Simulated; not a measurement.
The numbers below are computed, except where a source is named.
All-electron atom: Ac3+ in [Rn].

Code: a radial shooting solver on a logarithmic mesh with Libxc functionals. Model: Dirac Kohn-Sham, BLYP, spin-unpolarised, spherical densities, finite nucleus; Fermi nuclear charge, rms radius 5.6697 fm.

Energy parts (eV):
part                       energy
total                  -701330.79
kinetic                 843643.09
electron-nucleus      -1794371.06
Hartree                 261669.89
exchange-correlation    -12272.70

Orbitals (lengths in bohr, moments of r in powers of bohr; r(max) is where P^2 peaks; r(90%) holds 90 % of the orbital's charge):
orbital  occ.  eigenvalue (eV)  r(90%)    r(max)      <r>
1s1/2       2        -106787.8  0.0265  0.008617  0.01434
2s1/2       2        -19712.74  0.0938   0.05105  0.05946
2p1/2       2        -19004.78  0.0815   0.03671  0.04832
2p3/2       4        -15754.49  0.0945   0.04526  0.05814
3s1/2       2        -4930.876   0.228    0.1439   0.1547
3p1/2       2        -4605.747   0.220    0.1334   0.1455
3p3/2       4        -3863.636   0.244    0.1504   0.1632
3d3/2       4        -3336.313   0.219    0.1160   0.1410
3d5/2       6        -3183.172   0.226    0.1206   0.1463
4s1/2       2        -1240.819   0.484    0.3210   0.3376
4p1/2       2        -1095.221   0.488    0.3172   0.3365
4p3/2       4        -905.0961   0.538    0.3507   0.3724
4d3/2       4        -669.7204   0.551    0.3392   0.3710
4d5/2       6        -634.4694   0.566    0.3491   0.3820
4f5/2       6        -325.9973   0.587    0.2999   0.3761
4f7/2       8        -317.1193   0.595    0.3042   0.3817
5s1/2       2        -282.9155    1.01    0.6751   0.7149
5p1/2       2        -227.9883    1.07    0.6975   0.7477
5p3/2       4        -185.2640    1.18    0.7697   0.8279
5d3/2       4        -104.9411    1.38    0.8438   0.9445
5d5/2       6         -98.7546    1.42    0.8684   0.9740
6s1/2       2         -61.6227    2.26     1.462    1.592
6p1/2       2         -46.1639    2.55     1.604    1.779
6p3/2       4         -39.1180    2.85     1.791    1.990

The highest occupied level is 6p3/2 at -39.118 eV. Summed over all electrons, <r^2> = 52.15 bohr^2, which gives a Langevin (diamagnetic) susceptibility term of -41.3 x 10^-6 cm^3/mol. The density falls to 0.001 e/bohr^3 at r = 3.71 bohr.

Cost: the calculation behind this took 0.16 s (wall time) on one thread (processor not recorded).
